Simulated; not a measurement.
Ds, configuration [Rn] 5f13 6d10 7s1 (a chosen configuration; the ground configuration is not known). Calculated with a radial shooting solver on a logarithmic mesh with Libxc functionals: Dirac Kohn-Sham, PBE, spin-unpolarised, spherical densities, point nucleus; open shells are shared between the two j in proportion to 2j + 1.

Unscreened Slater integrals over Kohn-Sham orbitals (hartree). Large and small components are both included.

| integral | value |
|---|---|
| F0(6d5/2,6d5/2) | 0.46626 |
| F2(6d5/2,6d5/2) | 0.24060 |
| F4(6d5/2,6d5/2) | 0.15861 |
| F0(6d5/2,6d3/2) | 0.48726 |
| F2(6d5/2,6d3/2) | 0.25166 |
| G2(6d5/2,6d3/2) | 0.25014 |
| G4(6d5/2,6d3/2) | 0.16557 |
| F0(6d5/2,7s1/2) | 0.38836 |
| G2(6d5/2,7s1/2) | 0.14711 |
| F0(6d5/2,6p3/2) | 0.54857 |
| F2(6d5/2,6p3/2) | 0.26235 |
| G1(6d5/2,6p3/2) | 0.29658 |
| G3(6d5/2,6p3/2) | 0.18521 |
| F0(6d3/2,6d3/2) | 0.51135 |
| F2(6d3/2,6d3/2) | 0.26691 |
| F0(6d3/2,7s1/2) | 0.39904 |
| G2(6d3/2,7s1/2) | 0.13106 |
| F0(6d3/2,6p3/2) | 0.58396 |
| F2(6d3/2,6p3/2) | 0.29255 |
| G1(6d3/2,6p3/2) | 0.34932 |
| G3(6d3/2,6p3/2) | 0.21800 |
| F0(7s1/2,7s1/2) | 0.34741 |
| F0(7s1/2,6p3/2) | 0.42561 |
| G1(7s1/2,6p3/2) | 0.058658 |
| F0(6p3/2,6p3/2) | 0.70258 |
| F2(6p3/2,6p3/2) | 0.38417 |

Timing: the calculation behind this took 0.22 s on one thread (processor not recorded).
